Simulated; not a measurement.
# Worked example: C4H3F3 + C2H2BF → C4H4F2 + C2HBF2

Gas-phase species: C4H3F3 `FC1=CC(F)C1F`, singlet; C2H2BF `C#CBF`, singlet; C4H4F2 `FC1=CCC1F`, singlet; C2HBF2 `C#CB(F)F`, singlet. The partners trade F for H: C–F and B–H bonds give way to C–H and B–F.

Shapes, held fixed at every level: PBE0-D4/def2-TZVP. Programs: an electronic-structure code. The zero-point and thermal change to 298 K, harmonic and unscaled (PBE0-D4/def2-TZVP), is +5.3 kJ/mol.

At CCSD(T)/CBS estimate; 1 Eh = 2625.50 kJ/mol:

```
species  energy (Eh)
 C4H3F3  -453.313502
 C2H2BF  -201.883732
 C4H4F2  -354.129097
 C2HBF2  -301.152475
```

Task: Work out ΔH(298 K) of the reaction at this level.

Result: 
1. Products less reactants: (-354.129097) + (-301.152475) − [(-453.313502) + (-201.883732)] = -0.084338 Eh = -221.4 kJ/mol.
2. With the thermal change: -221.4 + (+5.3) = -216.1 kJ/mol.

Other levels give -232.4 (MP2/def2-SVP) to -204.0 kJ/mol (PBE-D4/def2-TZVPP). No measured value is set beside it here. The CBS estimate extrapolates MP2 from def2-TZVPP and def2-QZVPP and adds CCSD(T) − MP2 in the triple-zeta set, cores frozen.

Run times: 32 timed runs behind this (inputs of 6 to 10 atoms) took 1 s to 4.1 min of wall time each (median 4.8 s), on 2 to 4 threads of Arm Neoverse V2 (where recorded). Some hosts were shared, so the times are rough. The program was a development build.
